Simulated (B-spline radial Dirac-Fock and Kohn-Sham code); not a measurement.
Atomic SCF run for Am

ΔSCF core binding energies without Breit or QED terms, calculated with a radial atomic solver. Keys: rel is the Hamiltonian (dirac, or spin-free x2c and nr, where L3 and M5 stand for the whole 2p and 3d shells), method is hf or an exchange,correlation pair (spin-unpolarised, also for the hole states), nuc the nuclear model, radius_factor scales its radius, rmax is the box in bohr, h the logarithmic mesh step, order the B-spline order, points the quadrature points per cell, c_factor scales the speed of light, and damp, ndamp, maxit and tol steer the iteration. The run stops when the commutator error falls below 10·tol·max(1, Z/10), or the numerical noise floor, and the energy has settled to about 1e-8 Ha; the virial ratio is −V/T.

Input (task.json):

```json
{"items": [{"Z": 95, "q": 0, "cfg": [[1, 0, 2], [2, 0, 2], [2, 1, 6], [3, 0, 2], [3, 1, 6], [3, 2, 10], [4, 0, 2], [4, 1, 6], [4, 2, 10], [4, 3, 14], [5, 0, 2], [5, 1, 6], [5, 2, 10], [5, 3, 7], [6, 0, 2], [6, 1, 6], [7, 0, 2]], "A": 243, "rrms": 5.9048, "do": "settings", "holes": ["K", "L3", "M5"],
  "settings": [{"rel": "dirac", "method": "hf", "nuc": "fermi", "radius_factor": 1.0, "rmax": 45.0, "h": 0.3, "order": 8, "points": 10, "c_factor": 1.0, "maxit": 60, "damp": 0.2, "ndamp": 3, "tol": 1e-08}]}]}
```

Command: `python xray2_run.py task.json out`

Ground-state iterations:

```
iter   energy (Ha)        error
   1   -30464.49956000  4.17e+00
   2   -30474.15825493  6.05e-01
   3   -30466.42598649  5.36e-01
   4   -30474.85653937  5.25e-01
   5   -30454.13383628  7.43e-01
   6   -30480.91447624  1.67e-01
   7   -30481.46209441  8.21e-02
   8   -30481.67905762  9.16e-03
   9   -30481.68320069  6.97e-03
  10   -30481.68442273  1.18e-03
  11   -30481.68451047  2.38e-04
  12   -30481.68451380  8.61e-05
  13   -30481.68451412  8.23e-06
  14   -30481.68451412  8.59e-07
```

The ground state converged in 14 iterations, with total energy -30481.68451 Ha, virial ratio 1.80389 and highest orbital energy -5.20 eV. ΔSCF binding energies: K (1s) 125797.4 eV, L3 (2p3/2) 18577.8 eV, M5 (3d5/2) 3903.9 eV.
